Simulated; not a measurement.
Input:

Input:
```yaml
crystal:
  periodic: [false, false, false]
  atoms:
    - {symbol: Si, position_ang: [0.02215711, -0.33186367, -0.14374863]}
    - {symbol: O, position_ang: [1.57238867, -0.27774281, -0.21881858]}
    - {symbol: F, position_ang: [-0.64318888, -0.11153209, 1.35865699]}
    - {symbol: F, position_ang: [-0.78895656, 0.87464696, -0.94054261]}
basis:
  gaussian:
    orbitals: 6-31G
total_charge: -1
magnetization: {spin_polarized: true, initial_magnetization: 1}
correlation: {method: ccsd_t, electrons: outside_noble_gas}
```

Q: Which total energy does the run end on?

A: -563.07970 Eh (CCSD(T)/6-31G). The basis has 40 functions.
